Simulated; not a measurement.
Single points on Si4C.

```yaml
crystal:
  periodic: [false, false, false]
  atoms:
    - {symbol: Si, position_ang: [-0.489213, -0.448325, -1.476519]}
    - {symbol: Si, position_ang: [-0.863632, 1.137649, 1.309264]}
    - {symbol: Si, position_ang: [0.764085, -1.779451, 0.085388]}
    - {symbol: Si, position_ang: [0.634081, 1.383440, -0.554953]}
    - {symbol: C, position_ang: [-0.045320, -0.293314, 0.636810]}
basis:
  gaussian: {orbitals: STO-3G}
hamiltonian: {xc: hf}
scf: {omitted_lower_state_checks: [starts]}
output: {orbitals: {seedname: orbitals}}
```

The file start.molden holds the orbitals of an earlier run on this structure, at another level or in another basis.

```sh
$ dft run in.yaml --threads 4 --pin off --events-out ev --progress --plain --max-ram 4787MiB
```

Shortened log:

```
Functional definition: HF
456 factors; integrals over basis functions are off by at most 3.8e-5 eV
mean field evaluation 1: about -32097.6680 eV, gradient 1.1e1 eV
mean field evaluation 2: about -32097.7397 eV, gradient 1.1e1 eV
mean field evaluation 4: about -32098.3443 eV, gradient 2.1e0 eV
mean field evaluation 8: about -32098.4144 eV, gradient 3.9e-5 eV
mean field -32098.41409184 eV, -1179.5949607886 hartree, gradient 2.0e-5 eV, S^2 0.000000; 0 other end points of the search recorded, 0 dependent functions left out
reference -32098.41409184 eV, -1179.5949607886 hartree; 31, 31 occupied and 10, 10 virtual orbitals, 456 factors
Total energy: -32098.41409184 eV, -1179.5949607886 hartree
Checks for a lower state left out: starts
```

First input, but with `gaussian: {orbitals: def2-TZVP, initial_orbitals: start.molden}`, `hamiltonian: {xc: pbe, dispersion: d4}`, `output: {forces: true, orbitals: {seedname: orbitals}}` (abridged; 1.9 s):

```
Functional definition: PBE
mean field -32528.38232603 eV, -1195.3960019520 hartree, gradient 2.6e-5 eV, S^2 0.000000
Total energy: -32528.73468603 eV, -1195.4089509435 hartree
Atom 0 force     0.133713     0.019834     0.318114 eV/Å
Atom 1 force     0.061542     0.102703    -0.233555 eV/Å
Atom 2 force    -0.027363     0.109164    -0.239502 eV/Å
Atom 3 force    -0.168349    -0.249910     0.174367 eV/Å
Atom 4 force     0.000457     0.018208    -0.019424 eV/Å
Dipole moment:    -0.004216    -0.030043     0.065563 e Å
Checks for a lower state left out: starts
```

As the first input, with `gaussian: {orbitals: def2-TZVP, initial_orbitals: start.molden}`, `correlation: {method: mp2}` and without the key `hamiltonian` (abridged; 2.2 s):

```
Functional definition: HF
mean field -32476.53082023 eV, -1193.4904942604 hartree, gradient 2.6e-6 eV, S^2 0.000000; unrestricted orbitals would lower it
21 core orbitals not correlated: weight in the atoms' cores, before any rotation towards them, 1.000 or more for the frozen orbitals, at most 0.000 for the correlated occupied ones
second order -15.73794973 eV of doubles, -0.00000000 eV of singles
Total energy: -32492.26876997 eV, -1194.0688532455 hartree
Checks for a lower state left out: starts
```

As the first input, with `gaussian: {orbitals: def2-TZVPD, initial_orbitals: start.molden}`, `hamiltonian: {xc: pbe0, dispersion: d4}` (abridged; 3.1 s):

```
Functional definition: PBE0
mean field -32530.76567006 eV, -1195.4835882297 hartree, gradient 7.6e-5 eV, S^2 0.000000
Total energy: -32531.06373948 eV, -1195.4945420790 hartree
Checks for a lower state left out: starts
```

First input, but with `gaussian: {orbitals: def2-SVP, initial_orbitals: start.molden}`, `hamiltonian: {xc: pbe, dispersion: d4}` (abridged; 0.8 s):

```
Functional definition: PBE
mean field -32516.28220491 eV, -1194.9513307027 hartree, gradient 2.0e-5 eV, S^2 0.000000
Total energy: -32516.63456292 eV, -1194.9642796209 hartree
Checks for a lower state left out: starts
```

As the first input, with `gaussian: {orbitals: def2-TZVP, initial_orbitals: start.molden}`, `hamiltonian: {xc: pbe}`, `correlation: {method: rpa}` and without the key `output` (abridged; 3.4 s):

```
Functional definition: PBE
mean field -32528.38230285 eV, -1195.3960011002 hartree, gradient 5.4e-6 eV, S^2 0.000000
21 core orbitals not correlated: weight in the atoms' cores, before any rotation towards them, 1.000 or more for the frozen orbitals, at most 0.000 for the correlated occupied ones
Total energy: -32500.87701096 eV, -1194.3852002670 hartree
Checks for a lower state left out: starts
```

As the first input, with `gaussian: {orbitals: def2-TZVPP, initial_orbitals: start.molden}`, `correlation: {method: ccsd_t}` and without the key `hamiltonian` (abridged; 26 s):

```
Functional definition: HF
mean field -32476.53719016 eV, -1193.4907283508 hartree, gradient 2.8e-6 eV, S^2 0.000000; unrestricted orbitals would lower it
21 core orbitals not correlated: weight in the atoms' cores, before any rotation towards them, 1.000 or more for the frozen orbitals, at most 0.000 for the correlated occupied ones
second order -15.90285436 eV of doubles, -0.00000000 eV of singles
cycle   1  -15.34842864 eV  change    5.5e-1 eV  update   1.7e-1
cycle   2  -16.09903104 eV  change   -7.5e-1 eV  update   6.1e-2
cycle   3  -16.26806331 eV  change   -1.7e-1 eV  update   3.1e-2
cycle   4  -16.24631772 eV  change    2.2e-2 eV  update   1.1e-2
cycle   5  -16.24917056 eV  change   -2.9e-3 eV  update   7.8e-3
cycle   6  -16.25008851 eV  change   -9.2e-4 eV  update   3.5e-3
cycle   7  -16.24789783 eV  change    2.2e-3 eV  update   1.6e-3
cycle   8  -16.24862059 eV  change   -7.2e-4 eV  update   6.2e-4
cycle   9  -16.24896212 eV  change   -3.4e-4 eV  update   2.7e-4
cycle  10  -16.24875809 eV  change    2.0e-4 eV  update   1.3e-4
cycle  11  -16.24879481 eV  change   -3.7e-5 eV  update   5.9e-5
cycle  12  -16.24879978 eV  change   -5.0e-6 eV  update   3.0e-5
cycle  13  -16.24881264 eV  change   -1.3e-5 eV  update   1.6e-5
perturbative correction -1.38461625 eV, -0.0508837086 hartree
Total energy: -32494.17061904 eV, -1194.1387449099 hartree
Checks for a lower state left out: starts
```

Geometry: B3LYP-D4/def2-SVP.

Correlated methods freeze 21 core orbitals. The restricted singlet is unstable towards broken spin symmetry in Hartree–Fock (as tested in another run); at HF/STO-3G this wasn't settled. At MP2/def2-TZVP, CCSD(T)/def2-TZVPP the restricted singlet (for correlated methods, its reference) is unstable: a solution with broken spin symmetry lies lower. At CCSD(T)/def2-TZVPP T1 of the charge 0 singlet is large (up to 0.027), so the single-reference result is doubtful. The structure comes from a short search, and lower isomers may exist.

Time and hardware: 7 timed runs behind this (inputs of 5 atoms) took 0.15 to 26 s of wall time each (median 2.2 s), on 4 threads of Arm Neoverse V1. For example: MP2/def2-TZVP single point, 2.2 s; CCSD(T)/def2-TZVPP single point, 26 s. Each time covers all that its run computed. The hosts were shared with other jobs. The program was a development build.
